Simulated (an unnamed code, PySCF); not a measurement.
Constitutional and geometric isomers with formula C5H6. Gas-phase values, no solvent. One relaxed conformer stands for each flexible species; it need not be the lowest. Strings in code marks are SMILES.

Quantity: electronic energy of isomers of C5H6 relative to `C1=CCC=C1`, in kJ/mol.

Level 1: B3LYP/cc-pVTZ // B3LYP-D3(BJ)/def2-TZVP (unnamed code)
Level 2: PBE0/cc-pVTZ // B3LYP-D3(BJ)/def2-TZVP (unnamed code)
Level 3: r2SCAN/cc-pVTZ // B3LYP-D3(BJ)/def2-TZVP (unnamed code)
Level 4: B3LYP/6-31G* // B3LYP-D3(BJ)/def2-TZVP (PySCF)

| species | level 2 | level 3 | level 4 |
|---|---|---|---|
| `C#CC1CC1` | 169.7 | 168.2 | 169.7 |
| `C=C1C=CC1` | 116.7 | 119.2 | 110.0 |
| `C=C1CC1=C` | 182.4 | 177.9 | 172.9 |
| `CC=C1C=C1` | 225.1 | 225.1 | 219.2 |
| `C#CCC=C` | 169.9 | 163.3 | 157.0 |

What does level 1 give for each, and how far do the other levels lie from it on average?


- `C#CC1CC1`: 160.3
- `C=C1C=CC1`: 112.2
- `C=C1CC1=C`: 170.7
- `CC=C1C=C1`: 218.1
- `C#CCC=C`: 138.8
Mean absolute difference from level 1, which has limits of its own, over these rows (drawn at random from the members that have all these levels): level 2 12.75 kJ/mol, level 3 10.72 kJ/mol, level 4 6.60 kJ/mol.
